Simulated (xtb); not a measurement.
C$_{4}$H$_{5}$, charge +1, singlet, from a rough starting geometry (a state made from the parent by changing its charge); GFN2-xTB (xtb).

The xtb input:
```
$ xtb mol.xyz --gfn 2 --chrg 1 --opt vtight --json

# file mol.xyz
9

C     -1.70207313    -1.11686790    -0.64744938
C     -0.55294917    -0.54020787    -0.40324734
C      0.07475167     0.44876688     0.47797632
C      1.27377430     0.85571684     0.41876953
H     -2.60731904    -1.59087035    -0.86256810
H      0.21143271    -0.95874016    -1.03477139
H     -0.70061492     0.87094323     1.19214852
H      2.12758277     0.47082671    -0.28254600
H      1.66685764     1.62963059     1.09344272
```

Problem. Write the output that xtb gives for this input, abridged.

Solution. 
```
   ID    Z sym.   atoms
    1    6 C      1-4
    2    1 H      5-9

           -------------------------------------------------
          |                Calculation Setup                |
           -------------------------------------------------

           -------------------------------------------------
          |                 G F N 2 - x T B                 |
           -------------------------------------------------

          ...................................................
          :                      SETUP                      :
          :.................................................:
          :  # basis functions                  21          :
          :  # atomic orbitals                  21          :
          :  # shells                           13          :
          :  # electrons                        20          :
          :  max. iterations                   250          :
          :  Hamiltonian                  GFN2-xTB          :
          :  restarted?                      false          :
          :  GBSA solvation                  false          :
          :  PC potential                    false          :
          :  electronic temp.          300.0000000     K    :
          :  accuracy                    1.0000000          :
          :  -> integral cutoff          0.2500000E+02      :
          :  -> integral neglect         0.1000000E-07      :
          :  -> SCF convergence          0.1000000E-05 Eh   :
          :  -> wf. convergence          0.1000000E-03 e    :
          :  Broyden damping             0.4000000          :
          :  net charge                          1          :
          :  unpaired electrons                  0          :
          ...................................................

 iter      E             dE          RMSdq      gap      omega  full diag
   1    -10.6352075 -0.106352E+02  0.727E+00    2.72       0.0  T
   2    -10.4744290  0.160779E+00  0.523E+00    1.02       1.0  T
   3    -10.4529888  0.214402E-01  0.534E+00    3.27       1.0  T
   4    -10.6880624 -0.235074E+00  0.157E+00    2.22       1.0  T
   5    -10.7056641 -0.176017E-01  0.645E-01    1.83       1.0  T
   6    -10.7069413 -0.127722E-02  0.457E-01    1.77       1.0  T
   7    -10.7076424 -0.701045E-03  0.205E-01    1.67       1.0  T
   8    -10.7078904 -0.248067E-03  0.248E-02    1.62       1.3  T
   9    -10.7078910 -0.536836E-06  0.158E-02    1.63       2.1  T
  10    -10.7078925 -0.149431E-05  0.370E-03    1.63       9.0  T
  11    -10.7078925 -0.705686E-07  0.171E-03    1.62      19.5  T
  12    -10.7078926 -0.184074E-07  0.256E-04    1.62     130.5  T
  13    -10.7078926 -0.266127E-09  0.485E-05    1.62     687.6  T

   *** convergence criteria satisfied after 13 iterations ***

         :::::::::::::::::::::::::::::::::::::::::::::::::::::
         ::                     SUMMARY                     ::
         :::::::::::::::::::::::::::::::::::::::::::::::::::::
         :: total energy             -10.478951505090 Eh    ::
         :: gradient norm              0.191292035353 Eh/a0 ::
         :: HOMO-LUMO gap              1.624579353618 eV    ::
         ::.................................................::
         :: SCC energy               -10.707893718026 Eh    ::
         :: -> isotropic ES            0.111185019786 Eh    ::
         :: -> anisotropic ES         -0.023582921367 Eh    ::
         :: -> anisotropic XC          0.019897719231 Eh    ::
         :: -> dispersion             -0.003046407782 Eh    ::
         :: repulsion energy           0.228942212936 Eh    ::
         :: add. restraining           0.000000000000 Eh    ::
         :: total charge               1.000000000000 e     ::
         :::::::::::::::::::::::::::::::::::::::::::::::::::::

      -----------------------------------------------------------
     |                   =====================                   |
[...]
 * total energy  :   -10.4936498 Eh     change       -0.1439316E-06 Eh
 * total energy  :   -10.4936500 Eh     change       -0.1291148E-06 Eh
 * total energy  :   -10.4936501 Eh     change       -0.1424170E-06 Eh
 * total energy  :   -10.4936503 Eh     change       -0.1591377E-06 Eh
 * total energy  :   -10.4936504 Eh     change       -0.1398167E-06 Eh
 * total energy  :   -10.4936505 Eh     change       -0.1099910E-06 Eh
 * total energy  :   -10.4936496 Eh     change        0.9622054E-06 Eh
 * total energy  :   -10.4936514 Eh     change       -0.1836618E-05 Eh
 * total energy  :   -10.4936518 Eh     change       -0.3628652E-06 Eh
 * total energy  :   -10.4936527 Eh     change       -0.9295485E-06 Eh
 * total energy  :   -10.4936541 Eh     change       -0.1445133E-05 Eh
 * total energy  :   -10.4936542 Eh     change       -0.9753332E-07 Eh
   *** GEOMETRY OPTIMIZATION CONVERGED AFTER 27 ITERATIONS ***
         :: total energy             -10.493654225048 Eh    ::
[...]
         7        2.0000           -0.7215996             -19.6357
         8        2.0000           -0.6848463             -18.6356
         9        2.0000           -0.6479487             -17.6316
        10        2.0000           -0.6353805             -17.2896 (HOMO)
        11                         -0.5744567             -15.6318 (LUMO)
        12                         -0.4909727             -13.3600
        13                         -0.3757051             -10.2235
        14                         -0.1709469              -4.6517
        15                         -0.0970548              -2.6410
        16                         -0.0405666              -1.1039
        17                         -0.0160285              -0.4362
        18                          0.0400264               1.0892
        19                          0.2113609               5.7514
        20                          0.3991274              10.8608
        21                          0.7836500              21.3242
      -------------------------------------------------------------
                  HL-Gap            0.0609237 Eh            1.6578 eV
             Fermi-level           -0.6049186 Eh          -16.4607 eV

     #   Z          covCN         q      C6AA      α(0)
     1   6 C        1.909     0.066    29.441     8.763
     2   6 C        2.888     0.044    27.017     8.522
     3   6 C        2.886     0.009    27.812     8.646
     4   6 C        2.838    -0.042    29.040     8.831
     5   1 H        0.927     0.223     0.990     1.556
     6   1 H        0.922     0.300     0.709     1.317
     7   1 H        0.925     0.143     1.441     1.877
     8   1 H        0.926     0.118     1.630     1.996
     9   1 H        0.926     0.140     1.461     1.890

 Mol. C6AA /au·bohr⁶  :        718.426251
 Mol. C8AA /au·bohr⁸  :      17863.723905
 Mol. α(0) /au        :         43.398193

Wiberg/Mayer (AO) data.
largest (>0.10) Wiberg bond orders for each atom

 ---------------------------------------------------------------------------
     #   Z sym  total        # sym  WBO       # sym  WBO       # sym  WBO
 ---------------------------------------------------------------------------
     1   6 C    3.690 --     2 C    2.240     5 H    0.927     6 H    0.207
                             4 C    0.144     3 C    0.105
     2   6 C    3.976 --     1 C    2.240     3 C    1.014     6 H    0.675
     3   6 C    3.947 --     4 C    1.882     2 C    1.014     7 H    0.910
                             1 C    0.105
     4   6 C    3.949 --     3 C    1.882     8 H    0.959     9 H    0.941
                             1 C    0.144
     5   1 H    0.949 --     1 C    0.927
     6   1 H    0.910 --     2 C    0.675     1 C    0.207
     7   1 H    0.980 --     3 C    0.910
     8   1 H    0.986 --     4 C    0.959
     9   1 H    0.979 --     4 C    0.941
 ---------------------------------------------------------------------------

Topologies differ in total number of bonds
Writing topology from bond orders to xtbtopo.mol

molecular dipole:
                 x           y           z       tot (Debye)
 q only:       -0.624      -0.710      -0.559
   full:       -0.679      -0.846      -0.677       3.251
molecular quadrupole (traceless):
                xx          xy          yy          xz          yz          zz
 q only:        4.903       7.188      -0.913       3.182       5.711      -3.990
  q+dip:        7.300       8.803      -1.875       3.093       7.688      -5.425
   full:        5.453       7.389      -1.206       2.834       6.705      -4.247

optimized geometry written to: xtbopt.xyz

           -------------------------------------------------
          | TOTAL ENERGY              -10.493654225048 Eh   |
          | GRADIENT NORM               0.000048236797 Eh/α |
          | HOMO-LUMO GAP               1.657818740576 eV   |
           -------------------------------------------------

normal termination of xtb
```
